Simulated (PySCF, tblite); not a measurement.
Isomers of C3H12NSi2 (doublet state), one GFN2-xTB conformer each. Single-point energies are computed at B3LYP/pcH-1 (PySCF, gas phase, no added dispersion term), electronic only. GFN2-xTB treats the open shell by occupation alone, and not every SCF solution was tested for stability.

Problem. Rank them by B3LYP/pcH-1 energy, lowest first (kcal/mol).
A. `[CH3:1][CH2:2][N:3]([CH3:4])[SiH:5][SiH3:6]` (doublet state) with C1–C2–N3–C4 80°, C2–N3–Si5–Si6 107°
B. `[CH2:1][CH2:2][N:3]([CH3:4])[SiH2:5][SiH3:6]` (doublet state) with H–C1–C2–N3 -93° and 68°, C1–C2–N3–C4 70°, C2–N3–Si5–Si6 78°

Solution. A (0.0), B (20.1).

GFN2-xTB itself gives, in the same order: 0.0, 25.4. Both levels put the same isomer lowest.

Problem. What happens when harmonic zero-point energies from GFN2-xTB frequencies are added?

Solution. 
| SMILES | ZPE (kcal/mol) | electronic (kcal/mol) | with ZPE (kcal/mol) |
| --- | --- | --- | --- |
| CCN(C)[SiH][SiH3] | 87.9 | 0.0 | 0.0 |
| [CH2]CN(C)[SiH2][SiH3] | 84.0 | 20.1 | 16.2 |

The zero-point energies span 3.9 kcal/mol. The order is unchanged.

Wall times with 18 atoms in the input: PySCF (2 runs), 2.2 to 3 min each. They ran on one thread of AMD EPYC or Intel Xeon at 2.5 GHz. The times give a sense of scale. The hosts were shared with other jobs, which can slow a run.
